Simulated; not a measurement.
C$_{2}$H$_{5}$GeNO, SMILES `C=[N][GeH]1[CH2][O]1` at its PBE0-D4/def2-TZVP geometry, where that method's forces vanish. Total charge 0; spin multiplicity 1.

```xyz
10

C     0.7655    1.8479    0.0293
N     0.4682    1.1629    1.0472
Ge   -0.5469   -0.3586    0.8138
C    -0.1204   -1.6468   -0.5099
O    -1.0544   -0.6420   -0.9230
H     1.3829    2.7442    0.1559
H     0.4463    1.6172   -0.9960
H    -1.6734   -0.4728    1.8306
H     0.8569   -1.5942   -0.9918
H    -0.5247   -2.6577   -0.4561
```

(1) What forces (eV/Å) does PBE-D4/def2-TZVPP give on these atoms? (An estimate is asked.)

Answers

(1) The program gave:
```
C1   0.147  0.315 -0.476
N2   0.012 -0.096  0.739
Ge3  0.025 -0.046  0.650
C4   0.174 -0.293 -0.108
O5  -0.461  0.201 -0.652
H6   0.143  0.202  0.025
H7  -0.058 -0.028 -0.253
H8  -0.149 -0.016  0.113
H9   0.243  0.005 -0.075
H10 -0.076 -0.242  0.037
```

Wall times of runs on this molecule (10 atoms): PBE-D4/def2-TZVPP single point, 1.6 s; PBE0-D4/def2-TZVPP single point, 2 s; PBE0-D4/def2-TZVP relaxation, 28 s. They ran on 4 threads of Intel Xeon Platinum 8488C. The hosts were shared, and the program was a development build.
